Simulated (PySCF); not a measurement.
**The second ionisation energy along the 6p block**

Calculated with PySCF 2.14 from differences of total energies of unrestricted determinants, without spin-orbit coupling. Values in eV. The last column holds reference values (NIST; (s) semi-empirical, (t) theoretical, else measured). Unmarked ones compare directly (S terms, centres of terms, or small fine structure); those marked * lie between the lowest fine-structure levels and include a spin-orbit shift.

| element | configurations | UHF | CCSD (valence and next inner shell) | LDA | PBE | PBE0 | r2SCAN | reference |
| --- | --- | --- | --- | --- | --- | --- | --- | --- |
| Tl (aug-cc-pwCVDZ-PP with ECP60MDF, ECP) | [Xe] 4f14 5d10 6s2 → [Xe] 4f14 5d10 6s1 | 18.360 | 20.026 | 20.963 | 20.503 | 20.186 | 20.326 | 20.428 |
| Pb (aug-cc-pwCVDZ-PP with ECP60MDF, ECP) | [Xe] 4f14 5d10 6s2 6p1 → [Xe] 4f14 5d10 6s2 | 13.179 | 13.443 | 13.889 | 13.688 | 13.713 | 13.780 | 13.869 |
| Bi (aug-cc-pwCVDZ-PP with ECP60MDF, ECP) | [Xe] 4f14 5d10 6s2 6p2 → [Xe] 4f14 5d10 6s2 6p1 | 15.299 | 15.600 | 15.969 | 15.757 | 15.814 | 15.899 | 16.703 * |
| Po (aug-cc-pwCVDZ-PP with ECP60MDF, ECP) | [Xe] 4f14 5d10 6s2 6p3 → [Xe] 4f14 5d10 6s2 6p2 | 17.463 | 17.783 | 18.035 | 17.827 | 17.927 | 18.056 | 19.3 ± 1.7 (s) * |
| At (aug-cc-pwCVDZ-PP with ECP60MDF, ECP) | [Xe] 4f14 5d10 6s2 6p4 → [Xe] 4f14 5d10 6s2 6p3 | 16.595 | 17.130 | 18.034 | 17.686 | 17.683 | 17.631 | 17.88 ± 0.02 (s) * |
| Rn (aug-cc-pwCVDZ-PP with ECP60MDF, ECP) | [Xe] 4f14 5d10 6s2 6p5 → [Xe] 4f14 5d10 6s2 6p4 | 18.869 | 19.435 | 20.187 | 19.845 | 19.883 | 19.842 | 18.99 ± 0.06 (t) * |

For Bi, Po, At, Rn a determinant mixes LS terms or the coupling is close to jj, so these rows are model values.

"Valence" correlates the outer s and p shells and, in groups 3 to 12 and the f block, the outer d or f shell, open or full, or the next shell where the ion has no valence electron left; the wider scheme adds the next inner shell.
